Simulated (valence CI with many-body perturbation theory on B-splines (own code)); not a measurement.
# Ts36+: calculated level list

Computed by relativistic CI+MBPT: three valence electrons over a frozen Dirac-Fock core [Xe] 4f14 5d10, radial functions for each j: 7 s, 7 p, 7 d, 7 f, 4 g, 2 h, with the one-electron correlation potential Σ1 (screened to all orders), the two-electron term Σ2, the three-electron term Σ3, Breit, model QED; selected single and double excitations, second order for the rest, scaled by the run's own slope (own B-spline code, finite nucleus).

The last digits are not significant, and no measured levels were compared; by estimate large intervals hold to a few tenths of a per cent, small ones and those within an open d or f shell to about a per cent. Excitations out of the core, of the other parity, are not computed and may begin above about 180 eV (a cautious bound); beyond it only levels of the ground parity were kept, without lifetimes. The start configuration was taken from a lighter ion of the sequence.

Levels 46 to 90 of 147, with energies above the lowest level, (5f5/2^3) J=9/2. "Leading %" is the weight of the configuration and term that name the level; weights of strongly mixed levels are sums over their largest components and can fall short. In the jj column 3d3/2^4 stands for four electrons in 3d with j = 3/2. Lifetimes count E1, E2, E3, M1 and M2 decay at the calculated energies, and are blank where another channel may lead or the interval is too uncertain; long ones can be off by a factor of two.

```tsv
No.	Configuration	Term	J	E (cm⁻¹)	Leading %	Lifetime	Second component	Leading jj
46	5f²6s	⁴H	9/2	332490	54	1.96 μs	17 % 5f²6s ²G	5f5/2 5f7/2 6s (99 %)
47	5f²6s	⁴F	7/2	335920	82	1.08 μs	13 % 5f²6s ²G	5f5/2 5f7/2 6s (100 %)
48	5f²6s	²H	9/2	344940	46	563 ns	29 % 5f²6s ⁴F	5f5/2 5f7/2 6s (99 %)
49	5f²6s	⁴F	5/2	345400	57	649 ns	31 % 5f²6s ²F	5f5/2 5f7/2 6s (98 %)
50	5f²6s	²F	7/2	350580	44	363 ns	38 % 5f²6s ²G	5f5/2 5f7/2 6s (98 %)
51	5f²6s	²I	13/2	364980	62	751 ns	38 % 5f²6s ⁴H	5f5/2 5f7/2 6s (92 %)
52	5f³	²F°	5/2	365780	58	24.4 μs	30 % 5f³ ²D°	5f7/2^3 (78 %)
53	5f²6s	⁴P	3/2	367120	62	539 ns	17 % 5f²6s ²D	5f5/2 5f7/2 6s (98 %)
54	5f²6s	⁴P	5/2	367280	49	417 ns	36 % 5f²6s ²F	5f5/2 5f7/2 6s (100 %)
55	5f²6s	²I	11/2	372270	73	542 ns	25 % 5f²6s ²H	5f5/2 5f7/2 6s (98 %)
56	5f³	²F°	7/2	380780	63	15.2 μs	20 % 5f³ ²G°	5f7/2^3 (92 %)
57	5f²6s	²P	3/2	381050	44	162 ns	32 % 5f²6s ⁴P	5f5/2 5f7/2 6s (96 %)
58	5f²6s	²P	1/2	390850	73	155 ns	26 % 5f²6s ⁴P	5f5/2 5f7/2 6s (98 %)
59	5f²6s	⁴H	13/2	437200	62	611 ns	38 % 5f²6s ²I	5f7/2^2 6s (92 %)
60	5f²6s	⁴F	9/2	440040	54	667 ns	42 % 5f²6s ²G	5f7/2^2 6s (99 %)
61	5f²6s	²H	11/2	451350	60	244 ns	26 % 5f²6s ²I	5f7/2^2 6s (97 %)
62	5f²6s	²F	7/2	452310	54	288 ns	33 % 5f²6s ²G	5f7/2^2 6s (99 %)
63	5f²6s	²D	5/2	468610	51	272 ns	39 % 5f²6s ⁴P	5f7/2^2 6s (100 %)
64	5f²6s	²P	3/2	478110	47	150 ns	42 % 5f²6s ²D	5f7/2^2 6s (96 %)
65	5f6s²	²F°	5/2	497370	98	1.02 μs		5f5/2 6s^2 (98 %)
66	5f²6s	²S	1/2	526260	72	133 ns	16 % 5f²6s ⁴P	5f7/2^2 6s (97 %)
67	5f6s²	²F°	7/2	597560	99	380 ns		5f7/2 6s^2 (99 %)
68	5f²6p	⁴I°	9/2	693880	55	47.9 ps	33 % 5f²6p ²H°	5f5/2^2 6p1/2 (100 %)
69	5f²6p	²G°	7/2	715840	42	42.6 ps	33 % 5f²6p ⁴H°	5f5/2^2 6p1/2 (100 %)
70	5f²6p	⁴G°	5/2	717230	47	46.5 ps	39 % 5f²6p ²F°	5f5/2^2 6p1/2 (98 %)
71	5f²6p	²D°	3/2	729720	44	43.8 ps	30 % 5f²6p ⁴F°	5f5/2^2 6p1/2 (98 %)
72	5f²6p	²P°	1/2	772070	43	45.5 ps	40 % 5f²6p ⁴D°	5f5/2^2 6p1/2 (97 %)
73	5f²6p	⁴I°	11/2	800730	51	45.8 ps	19 % 5f²6p ²I°	5f5/2 5f7/2 6p1/2 (100 %)
74	5f²6p	⁴H°	9/2	801300	28	45.3 ps	21 % 5f²6p ⁴G°	5f5/2 5f7/2 6p1/2 (100 %)
75	5f²6p	⁴G°	7/2	805890	36	45.9 ps	18 % 5f²6p ⁴F°	5f5/2 5f7/2 6p1/2 (100 %)
76	5f²6p	⁴F°	5/2	810780	37	45.2 ps	24 % 5f²6p ⁴D°	5f5/2 5f7/2 6p1/2 (100 %)
77	5f²6p	²H°	9/2	818060	32	43.3 ps	13 % 5f²6p ⁴G°	5f5/2 5f7/2 6p1/2 (100 %)
78	5f²6p	²F°	7/2	823740	36	42.6 ps	20 % 5f²6p ⁴G°	5f5/2 5f7/2 6p1/2 (100 %)
79	5f²6p	⁴D°	3/2	832050	26	45.7 ps	19 % 5f²6p ⁴P°	5f5/2 5f7/2 6p1/2 (98 %)
80	5f²6p	²K°	13/2	835580	49	46.1 ps	34 % 5f²6p ²I°	5f5/2 5f7/2 6p1/2 (96 %)
81	5f²6p	⁴P°	1/2	841500	48	46.1 ps	28 % 5f²6p ⁴D°	5f5/2 5f7/2 6p1/2 (100 %)
82	5f²6p	²H°	11/2	843410	48	42.7 ps	27 % 5f²6p ²I°	5f5/2 5f7/2 6p1/2 (94 %)
83	5f²6p	²D°	5/2	843600	28	43.3 ps	19 % 5f²6p ⁴D°	5f5/2 5f7/2 6p1/2 (98 %)
84	5f²6p	⁴D°	3/2	859910	38	42.5 ps	30 % 5f²6p ²P°	5f5/2 5f7/2 6p1/2 (99 %)
85	5f²6p	⁴G°	11/2	911890	38	43.8 ps	20 % 5f²6p ²H°	5f7/2^2 6p1/2 (94 %)
86	5f²6p	²F°	7/2	914890	33	43.7 ps	32 % 5f²6p ⁴D°	5f7/2^2 6p1/2 (100 %)
87	5f6s6p	⁴G	5/2	916580	63	1.13 ns	13 % 5f6s6p ⁴F	5f5/2 6s 6p1/2 (100 %)
88	5f²6p	²I°	13/2	921400	39	43.6 ps	21 % 5f²6p ²K°	5f7/2^2 6p1/2 (96 %)
89	5f²6p	²G°	9/2	922110	35	43.8 ps	28 % 5f²6p ²H°	5f7/2^2 6p1/2 (100 %)
90	5f²6p	²P°	3/2	943540	30	43.5 ps	23 % 5f²6p ²D°	5f7/2^2 6p1/2 (99 %)
```

The calculation behind this took 1.7 min of wall time on one thread of Intel Xeon at 2.3 GHz. The host was shared, so the time is rough.
